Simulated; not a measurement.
Values are calculated unless marked as measured or tabulated.
The thallium ion Tl+, 80 electrons, occupied as [Hg] (the NIST ground configuration). Code: a radial shooting solver on a logarithmic mesh with Libxc functionals. Model: Dirac Kohn-Sham, LDA (Slater exchange, Perdew-Wang correlation), spin-unpolarised, spherical densities, point nucleus.

Normalised radial functions P(r) = r R(r) (large component), r in bohr:

| r | 4f5/2 | 5p3/2 | 6s1/2 |
|---|---|---|---|
| 0.0006209 | 0.0000 | 0.0007 | 0.0217 |
| 0.0008483 | 0.0000 | 0.0012 | 0.0273 |
| 0.001159 | 0.0000 | 0.0021 | 0.0341 |
| 0.001571 | 0.0000 | 0.0037 | 0.0419 |
| 0.002146 | 0.0000 | 0.0066 | 0.0509 |
| 0.002931 | 0.0000 | 0.0117 | 0.0604 |
| 0.004005 | 0.0000 | 0.0203 | 0.0693 |
| 0.005428 | 0.0000 | 0.0341 | 0.0755 |
| 0.007415 | 0.0001 | 0.0570 | 0.0762 |
| 0.01013 | 0.0002 | 0.0921 | 0.0670 |
| 0.01384 | 0.0006 | 0.1425 | 0.0429 |
| 0.01876 | 0.0017 | 0.2050 | 0.0026 |
| 0.02562 | 0.0050 | 0.2710 | -0.0520 |
| 0.035 | 0.0141 | 0.3084 | -0.1025 |
| 0.04782 | 0.0378 | 0.2654 | -0.1161 |
| 0.06481 | 0.0926 | 0.0989 | -0.0612 |
| 0.08854 | 0.2130 | -0.1822 | 0.0605 |
| 0.121 | 0.4386 | -0.4137 | 0.1624 |
| 0.1653 | 0.7858 | -0.3312 | 0.1125 |
| 0.224 | 1.1795 | 0.1284 | -0.0936 |
| 0.306 | 1.4696 | 0.5946 | -0.2391 |
| 0.418 | 1.4620 | 0.4496 | -0.0714 |
| 0.5711 | 1.1407 | -0.3338 | 0.2692 |
| 0.7801 | 0.6799 | -1.0452 | 0.3397 |
| 1.057 | 0.3039 | -1.1023 | -0.0190 |
| 1.444 | 0.0923 | -0.6730 | -0.5143 |
| 1.973 | 0.0179 | -0.2517 | -0.7476 |
| 2.696 | 0.0020 | -0.0551 | -0.6284 |
| 3.654 | 0.0001 | -0.0066 | -0.3484 |
| 4.991 | 0.0000 | -0.0003 | -0.1175 |
| 6.819 | 0.0000 | 0.0000 | -0.0216 |
| 9.316 | 0.0000 | 0.0000 | -0.0018 |

4f5/2: eigenvalue -123.99 eV, 0 radial nodes, <r> = 0.465 bohr, 90 % of the charge inside 0.740 bohr. 5p3/2: eigenvalue -78.163 eV, 3 radial nodes at r = 0.0730, 0.209, 0.508 bohr, <r> = 1.04 bohr, 90 % of the charge inside 1.50 bohr. 6s1/2: eigenvalue -16.686 eV, 5 radial nodes at r = 0.0191, 0.0768, 0.198, 0.447, 1.04 bohr, <r> = 2.38 bohr, 90 % of the charge inside 3.48 bohr.

The calculation behind this needed 0.19 s of wall time on one thread (processor not recorded).
